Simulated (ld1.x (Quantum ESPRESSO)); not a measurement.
**neptunium: excitation energies, all-electron against TM**

Np (Z = 93), norm-conserving Troullier–Martins (Kleinman–Bylander form), made with ld1.x (Quantum ESPRESSO) 7.5 (Wu–Cohen, scalar-relativistic). Core [Rn], reference 5f5 6d0 7s2 7p0. Waves: 7s (bound): rc 3.10 bohr; 6d (bound, empty): rc 2.70 bohr; 5f (bound): rc 1.60 bohr; 7p (bound, empty): rc 3.85 bohr. Local part: the p channel. Core correction: none.

Energies are relative to the spin-unpolarised reference configuration 5f5 6d0 7s2 7p0; without spin polarisation the order of configurations can differ from experiment. Not all tests gave a result: 4 of 7 tests not solved or not reliable. Left out of the table: 5f4 6d1 7s2 7p0 (solver errors, printed error -274 eV); 5f4 6d1 7s1 7p0 (solver errors, printed error -199 eV); 5f5 6d0 7s1 7p0 (solver errors, printed error -225 eV); 5f4 6d1 7s1 7p1 (pseudo-atom not self-consistent, printed error -269 eV).

```
valence configuration  charge  ΔE all-electron (eV)  error AE − PS (meV)
      5f4 6d1 7s0 7p0      +2                19.989                 -595
      5f5 6d1 7s0 7p0      +1                 8.246                  -36
      5f4 6d1 7s0 7p1      +1                11.990                 -505
```

Levels in the configuration 5f4 6d1 7s0 7p0:

```tsv
level	all-electron (eV)	pseudo (eV)
5f	-17.509	-19.009
6d	-14.277	-14.666
```

Note: ghost state, extra bound levels that the all-electron valence spectrum of the same l lacks: s at -4.7 eV. A true bound ghost makes a file unfit for plane-wave use.

Run time: the calculation behind this took 4.5 s on one thread (processor not recorded).
